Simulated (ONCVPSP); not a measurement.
# potassium: ONCV pseudisation with PBE, scalar-relativistic reference atom.

ONCVPSP 4.0.1 was run on this input:

```
# ATOM AND REFERENCE CONFIGURATION
# atsym  z   nc   nv     iexc    psfile
  K 19.00    3    3        4      upf
#
#   n    l    f
    1    0    2.00
    2    0    2.00
    2    1    6.00
    3    0    2.00
    3    1    6.00
    4    0    1.00
#
# PSEUDOPOTENTIAL AND OPTIMIZATION
# lmax
    2
#
#   l,   rc,      ep,       ncon, nbas, qcut
    0    2.25    0.00    4    7    4.60
    1    1.25    0.00    3    7    6.90
    2    1.80    0.06    5    8    4.60
#
# LOCAL POTENTIAL
# lloc, lpopt,  rc(5),   dvloc0
    4    3    0.80    3.00
#
# VANDERBILT-KLEINMAN-BYLANDER PROJECTORs
# l, nproj, debl
    0    2    0.90
    1    2    3.40
    2    2    0.90
#
# MODEL CORE CHARGE
# icmod, fcfact, rcfact
    3    3.75    1.70
#
# LOG DERIVATIVE ANALYSIS
# epsh1, epsh2, depsh
   -3.00    5.00    0.02
#
# OUTPUT GRID
# rlmax, drl
    6.00    0.01
#
# TEST CONFIGURATIONS
# ncnf
    4
# nvcnf
#   n    l    f
    3
    3    0    2.00
    3    1    6.00
    4    0    0.00
#
    3
    3    0    2.00
    3    1    6.00
    4    0    0.50
#
    4
    3    0    2.00
    3    1    6.00
    4    0    0.00
    4    1    1.00
#
    3
    3    0    1.00
    3    1    6.00
    4    0    1.00
#
```

Command:

```bash
oncvpsp.x < K.dat > K.out
```

The program printed (shortened: citation, most of the input echo, consistency checks and plot data are left out):

```
ONCVPSP  (Optimized Norm-Conservinng Vanderbilt PSeudopotential)
scalar-relativistic version 4.0.1

#   n    l    f        energy (Ha)
    1    0    2.00    -1.2944038E+02
    2    0    2.00    -1.2987412E+01
    2    1    6.00    -1.0294176E+01
    3    0    2.00    -1.2988362E+00
    3    1    6.00    -6.9138552E-01
    4    0    1.00    -8.5222953E-02

Reference configufation results
  iterations    25
  all-electron total energy (Ha)   -6.02086749D+02

Begin loop to  construct optimized pseudo wave functions
and semi-local pseudopoentials for all angular momenta

Calculating optimized projector #   1

 for l=   0

    Fraction of norm inside rc  0.960568
    Optimizing pswf for qcut=   4.60 a_B^-1,  ecut=  10.58 Ha
    Residual kinetic energy error=  8.97D-06 Ha

    Energy error per electron        Cutoff
         Ha          eV             Ha
         0.01000     0.27211        3.31
         0.00100     0.02721        4.51
         0.00010     0.00272        6.72
         0.00001     0.00027       10.88

Calculating optimized projector #   2

 for l=   0

    Fraction of norm inside rc  0.038641
    Optimizing pswf for qcut=   4.60 a_B^-1,  ecut=  10.58 Ha
    Residual kinetic energy error=  1.34D-05 Ha

    Energy error per electron        Cutoff
         Ha          eV             Ha
         0.01000     0.27211        2.09
         0.00100     0.02721        3.41
         0.00010     0.00272        6.68
         0.00001     0.00027       11.58

   Wellstate for l =  1  n =  5
     eigenvalue =   2.7086
     asymptotic potential =   3.2086
     half-point radius =  2.9958

Calculating optimized projector #   1

 for l=   1

    Fraction of norm inside rc  0.433313
    Optimizing pswf for qcut=   6.90 a_B^-1,  ecut=  23.81 Ha
    Residual kinetic energy error=  1.10D-04 Ha

    Energy error per electron        Cutoff
         Ha          eV             Ha
         0.01000     0.27211        8.35
         0.00100     0.02721       11.59
         0.00010     0.00272       24.34
         0.00001     0.00027      101.41

Calculating optimized projector #   2

 for l=   1

    Fraction of norm inside rc  0.076506
    Optimizing pswf for qcut=   6.90 a_B^-1,  ecut=  23.81 Ha
    Residual kinetic energy error=  1.56D-04 Ha

    Energy error per electron        Cutoff
         Ha          eV             Ha
         0.01000     0.27211        9.45
         0.00100     0.02721       12.30
         0.00010     0.00272       25.85
         0.00001     0.00027       68.08

   Wellstate for l =  2  n =  3
     eigenvalue =   0.0600
     asymptotic potential =   0.5600
     half-point radius =  9.2103

   Wellstate for l =  2  n =  4
     eigenvalue =   0.9600
     asymptotic potential =   1.4600
     half-point radius =  3.6812

Calculating optimized projector #   1

 for l=   2

    Fraction of norm inside rc  0.219277
    Optimizing pswf for qcut=   4.61 a_B^-1,  ecut=  10.61 Ha
    Residual kinetic energy error=  2.89D-02 Ha

    Energy error per electron        Cutoff
         Ha          eV             Ha
         0.01000     0.27211       14.48
         0.00100     0.02721       56.51
         0.00010     0.00272       68.04
         0.00001     0.00027       75.19

Calculating optimized projector #   2

 for l=   2

    Fraction of norm inside rc  0.257153
    Optimizing pswf for qcut=   4.61 a_B^-1,  ecut=  10.61 Ha
    Residual kinetic energy error=  1.18D-01 Ha

    Energy error per electron        Cutoff
         Ha          eV             Ha
         0.01000     0.27211       16.47
         0.00100     0.02721       48.93
         0.00010     0.00272       86.76
         0.00001     0.00027       96.73

Construct Vanderbilt / Kleinmman-Bylander projectors

B matrix Hermiticity error, ll=   0
   1   2    3.8720E-05

  Orthonormal projector coefficients  5.7338E+00  8.3261E-01

B matrix Hermiticity error, ll=   1
   1   2   -2.5507E-04

  Orthonormal projector coefficients  4.6097E+00  9.4015E-01

B matrix Hermiticity error, ll=   2
   1   2    3.2681E-05

  Orthonormal projector coefficients -1.9089E+01 -2.6932E+00

Model core correction analysis
  based on d2Exc/dn_idn_j

d2excae - all-electron derivatives

   -3.771206D-02   -3.310355D-02   -1.761937D-03
   -3.310405D-02   -3.090557D-02   -2.535976D-03
   -1.760706D-03   -2.532766D-03   -3.551127D-02

d2excps - pseudofunction derivatives with no core correction

   -4.434746D-02   -3.383996D-02   -2.189145D-03
   -3.384008D-02   -3.246091D-02   -2.558763D-03
   -2.188552D-03   -2.555563D-03   -3.553355D-02

rms 2nd derivative error    2.306966E-03

rmatch, rhocmatch    0.6705    7.2715

Teter function model core charge with specified parameters

d2excps - pseudofunction derivatives with core correction

   -3.179156D-02   -2.865986D-02   -1.554306D-03
   -2.865957D-02   -2.955096D-02   -2.302314D-03
   -1.553018D-03   -2.299090D-03   -3.550101D-02

rms 2nd derivative error    2.917049E-03

Pseudoatom total energy  -28.734655

Diagnostic tests using Vanderbilt-Kleinman-Bylander pseudopotentials
  1 or more projectors used as specified by nproj input data

   l    rcore       rmatch      e in        delta e   norm test  slope test

   0   2.2583008   2.3268677  -1.2988362   0.0000006   1.0000717   1.0000650
   0   2.2583008   2.3268677  -0.0852230   0.0000004   1.0000115   1.0000093

   1   1.2565497   1.2947013  -0.6913855   0.0000296   1.0000698   1.0002911
   1   1.2565497   1.2947013   2.7086145   0.0000108   1.0003212   1.0003212

   2   1.8099080   1.8648607   0.0600000   0.0000018   1.0000490   1.0000490
   2   1.8099080   1.8648607   0.9600000  -0.0000005   1.0001218   1.0001218

 Testing for bound ghosts
   n   l    E NL Schr. Eq   E Basis Diag.   E Cutoff

   1   0       -1.298836       -1.298765     37.31
   2   0       -0.085223       -0.034897     37.31

   2   1       -0.691356       -0.681701    140.06

 Testing for highly-localized positive-energy ghosts
       l    <radius>/rc     E Basis Diag.   E Cutoff

Test configuration 0

   n   l     f        eae           eps        diff
   1   0  2.0000 -129.44038251
   2   0  2.0000  -12.98741239
   2   1  6.0000  -10.29417630
   3   0  2.0000   -1.29883616   -1.29883559    5.77D-07
   3   1  6.0000   -0.69138552   -0.69135597    2.96D-05
   4   0  1.0000   -0.08522295   -0.08522254    4.15D-07

    Total energies and differences
      AE_ref= -6.02086749D+02  AE_tst= -6.02086749D+02  dif=  0.00D+00
      PS_ref= -2.87346545D+01  PS_tst= -2.87346545D+01  dif=  6.75D-14
      PSP excitation error= -6.75D-14

Test configuration 1

   n   l     f        eae           eps        diff
   1   0  2.0000 -129.66739374
   2   0  2.0000  -13.21395340
   2   1  6.0000  -10.52072654
   3   0  2.0000   -1.52334603   -1.52377191   -4.26D-04
   3   1  6.0000   -0.91447343   -0.91453256   -5.91D-05

    Total energies and differences
      AE_ref= -6.02086749D+02  AE_tst= -6.01928226D+02  dif=  1.59D-01
      PS_ref= -2.87346545D+01  PS_tst= -2.85761199D+01  dif=  1.59D-01
      PSP excitation error= -1.13D-05

Test configuration 2

   n   l     f        eae           eps        diff
   1   0  2.0000 -129.54504890
   2   0  2.0000  -13.09187533
   2   1  6.0000  -10.39864742
   3   0  2.0000   -1.40249466   -1.40264573   -1.51D-04
   3   1  6.0000   -0.79458991   -0.79458493    4.99D-06
   4   0  0.5000   -0.15740455   -0.15740984   -5.28D-06

    Total energies and differences
      AE_ref= -6.02086749D+02  AE_tst= -6.02026429D+02  dif=  6.03D-02
      PS_ref= -2.87346545D+01  PS_tst= -2.86743317D+01  dif=  6.03D-02
      PSP excitation error= -2.29D-06

Test configuration 3

   n   l     f        eae           eps        diff
   1   0  2.0000 -129.49531323
   2   0  2.0000  -13.04238593
   2   1  6.0000  -10.34909875
   3   0  2.0000   -1.35323671   -1.35358991   -3.53D-04
   3   1  6.0000   -0.74498413   -0.74504819   -6.41D-05
   4   1  1.0000   -0.05098105   -0.05098202   -9.74D-07

    Total energies and differences
      AE_ref= -6.02086749D+02  AE_tst= -6.02029693D+02  dif=  5.71D-02
      PS_ref= -2.87346545D+01  PS_tst= -2.86775931D+01  dif=  5.71D-02
      PSP excitation error= -5.02D-06

Test configuration 4

   n   l     f        eae           eps        diff
   1   0  2.0000 -130.05802467
   2   0  2.0000  -13.58752142
   2   1  6.0000  -10.89554711
   3   0  1.0000   -1.80048558   -1.81875387   -1.83D-02
   3   1  6.0000   -1.17240805   -1.17696678   -4.56D-03
   4   0  1.0000   -0.31778079   -0.31871815   -9.37D-04

    Total energies and differences
      AE_ref= -6.02086749D+02  AE_tst= -6.00543493D+02  dif=  1.54D+00
      PS_ref= -2.87346545D+01  PS_tst= -2.71829401D+01  dif=  1.55D+00
      PSP excitation error= -8.46D-03
```

The run took about 4.3 s on one core of a shared server CPU.
